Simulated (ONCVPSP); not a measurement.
## Building the ONCV potential for gallium (PBE, scalar-relativistic).

```json
{
  "Element": "gallium (Ga)",
  "Generator": "ONCVPSP 4.0.1",
  "Type": "optimised norm-conserving Vanderbilt (ONCV)",
  "Functional": "PBE",
  "Relativity": "scalar-relativistic",
  "Frozen core": "[Ar] 3d10",
  "Valence charge": "3",
  "Reference configuration": "4s2 (charge +1)",
  "Partial waves": "4s: rc 1.80 bohr, ncon 4, nbas 8, qcut 4.1 1/bohr, 2 projectors, debl 1.1 Ha; p scattering state at 0.35 Ha: rc 1.90 bohr, ncon 4, nbas 8, qcut 3.7 1/bohr, 2 projectors, debl 2.9 Ha; d scattering state at 0.36 Ha: rc 1.75 bohr, ncon 3, nbas 7, qcut 6 1/bohr, 2 projectors, debl 2.7 Ha",
  "Local potential": "polynomial inside 1.55 bohr (lpopt 3, dvloc0 3 Ha)",
  "Core correction": "Teter function fitted to the true core (icmod 2), fcfact 0.5"
}
```

In the p channel the program set the typed energies aside and used 0.050, 2.950 Ha.

All-electron outer shells of the reference configuration (PBE, scalar-relativistic, ld1.x):

| shell | level (eV) | outermost node (bohr) | outermost maximum (bohr) |
| --- | --- | --- | --- |
| 3d | -27.42 | – | 0.53 |
| 4s | -16.33 | 0.80 | 1.85 |

Results:

```
Cutoffs needed             : 7.5 Ha and 17 Ha (the cutoffs (Ha) at which the residual kinetic energy of the hardest occupied pseudo-wave falls to 1 and 0.1 mHa per electron) The cutoffs count occupied waves only; projector 2 of the d channel, the hardest unoccupied one, needs 107 Ha at the loose tolerance.
Ghost test                 : no bound ghost flagged; GHOST(+) flagged for d at 30.4 eV
Largest excitation error   : -82 meV (all-electron minus pseudo) for 4s1, out of 4 test configurations
rms error of d²Exc/dni dnj : 16.61 mHa without and 2.43 mHa with the model core
```

Generation and tests took about 3 s on one core of a shared server CPU.
